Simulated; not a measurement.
# Which method gave which barrier?

Saddle point of CH₅ClFGa, closed shell (CH₃ClFGa ([CH3][Ga]([F])[Cl]) + H₂ → CH₄ClGa ([CH3][GaH][Cl]) + HF; bonds formed: Ga1–H6, F2–H5; bonds broken: Ga1–F2, H5–H6), PBE0-D4/def2-TZVP structure:

```
9
angstrom
Ga -0.4645 0.2424 -0.3330
F 0.2092 2.0826 0.0647
C 0.3410 -1.1239 0.7856
Cl -2.5320 0.3984 -0.8543
H 0.5046 1.6646 -0.9962
H 0.4753 0.8908 -1.6826
H 1.4178 -0.9695 0.8566
H -0.0946 -1.0713 1.7849
H 0.1430 -2.1142 0.3741
```

Computed with an electronic-structure code (basis: def2-TZVPP, with def2-QZVPP for the basis limit); correlated methods freeze the cores. Filled d shells of the heavier atoms are correlated. The def2 sets are not built for correlating such inner shells, so the correlated values are less sure here. Extrapolation: Hartree–Fock as exp(−7.88 √X), correlation as X^−2.97. Four methods, as single points on the PBE0-D4 structures, gave these electronic barriers from the start structure: 21.09, 23.24, 26.93, 36.90 kcal/mol.

Q: The methods were, in alphabetical order, HF, MP2, PBE-D4, PBE0-D4. Which gave which? (Judge from chemistry; the calculation decides.)

A: The calculation gives: PBE-D4 21.09; PBE0-D4 23.24; MP2 26.93; HF 36.90 kcal/mol. For comparison, CCSD(T) at an estimated basis limit (MP2 extrapolated from triple and quadruple zeta, plus CCSD(T) − MP2 in triple zeta) gives 27.45 kcal/mol.

T1 diagnostic: at most 0.013.

Labels in which every atom is bracketed show which atoms are joined, not bond orders.

For scale, one of the runs: CCSD(T)/def2-TZVPP, 222 basis functions, launched by `dft run in.yaml --threads 4 --pin off --events-out ev --progress --plain --max-ram 9574MiB`. Hardware: 4 CPU threads of an Arm Neoverse V2, shared host. Wall time 100 s; peak host memory 3.5 GiB.
